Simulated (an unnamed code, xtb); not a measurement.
Isomers of C2H10FNSi2 in order of energy

5 gas-phase structures of C2H10FNSi2, from a drawn sample of its isomers (lower ones may exist). Each was relaxed with GFN2-xTB; where two conformers were screened, the lower at r2SCAN-D4/def2-SVP is listed:

A. `CCN[SiH2][SiH2]F`, a singlet
B. `C[C@@H]([SiH3])N[SiH2]F`, a singlet
C. `CN(C)[Si@H](F)[SiH3]`, a singlet
D. `CN([SiH3])[Si@H](C)F`, a singlet
E. `CCN([SiH3])[SiH2]F`, a singlet

**Question.** Which do you expect lowest at r2SCAN-D4/def2-SVP, and how would the others follow?

**Answer.** Calculated order at r2SCAN-D4/def2-SVP: D (0.000), E (0.555), B (1.237), C (1.359), A (1.422) eV.

Energies above the lowest of each column, in eV; the last columns are at PBE-D3(BJ)/def2-SVP geometries and were run for some of them only (a dash: not run or not comparable):

```csv
structure,GFN2-xTB,HF/STO-3G,r2SCAN-D4/def2-SVP,PBE-D3(BJ)/def2-SVP,CCSD(T)/def2-SVP + ΔMP2/def2-TZVPP
D,0.430,0.000,0.000,0.000,0.000
E,0.000,0.526,0.555,0.401,0.415
B,0.909,1.124,1.237,0.939,1.130
C,1.238,1.016,1.359,–,–
A,1.160,1.153,1.422,–,–
```

CCSD(T)/def2-SVP + ΔMP2/def2-TZVPP puts D lowest of those it was run on; GFN2-xTB picks E. Flexible structures stand in one conformer each, not always the lowest. Frequencies (GFN2-xTB) were run for B, D, E alone. The ΔMP2 step shifts differences by up to 0.143 eV, which makes them less sure. ΔMP2 is the change of the MP2 energy from the smaller to the larger basis.

Over these structures GFN2-xTB departs from r2SCAN-D4/def2-SVP by 0.257 eV on average once a common shift is removed. The r2SCAN-D4/def2-SVP energy: about 1.6 s on a shared host (unnamed code).

Hardware used for the timed runs behind this: 4 threads of Arm Neoverse V2. The machines were shared, and the unnamed code was a development build.
